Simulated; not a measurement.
Reactions of CBCl2F3, SMILES `FC(F)(F)B(Cl)Cl`.

Program: an electronic-structure code. Geometries: PBE0-D4/def2-TZVP. ΔE: electronic, gas phase. CCSD(T)/CBS is the MP2 limit (def2-TZVPP, def2-QZVPP) plus CCSD(T) − MP2 in def2-TZVPP, frozen cores. This one scheme is used for every species. DFT in def2-TZVPP. Each species was taken in one conformer, which may not be the lowest.

```
                                                       reaction  PBE0-D4 (kJ/mol)  ωB97X-V (kJ/mol)  r2SCAN-D4 (kJ/mol)
        `FC(F)(F)B(Cl)Cl` + `N=C=O` → `O=C=NB(Cl)Cl` + `FC(F)F`              -125              -120                -122
            `FC(F)(F)B(Cl)Cl` + `CCO` → `CCOB(Cl)Cl` + `FC(F)F`              -164              -165                -165
                `FC(F)(F)B(Cl)Cl` + NH₃ → `NB(Cl)Cl` + `FC(F)F`              -153              -150                -149
`FC(F)(F)B(Cl)Cl` + `COB(Cl)Cl` → `FC(F)(F)COB(Cl)Cl` + `ClBCl`                -3                -6                  -2
        `FC(F)(F)B(Cl)Cl` + `B1CN1` → `ClB(Cl)B1CN1` + `FC(F)F`               -34               -25                 -29
      `FC(F)(F)B(Cl)Cl` + `OB(O)S` → `OB(O)SC(F)(F)F` + `ClBCl`                28                26                  26
```

**Question.** Give the CCSD(T)/CBS values in the same order. (Estimate.)

**Answer.** Computed: -123, -168, -151, -6, -30, 29 kJ/mol.

Largest T1 diagnostic: 0.018, for `N=C=O`.

Wall times of runs on species here: PBE0-D4/def2-TZVP vibrational analysis (13 runs), 7.5 s to 2.6 min each. They ran on 2 to 4 threads of various AMD EPYC, Arm Neoverse and Intel Xeon processors (where recorded), plus one NVIDIA H100 GPU for one of the runs. Some shared hosts and GPUs; development build.
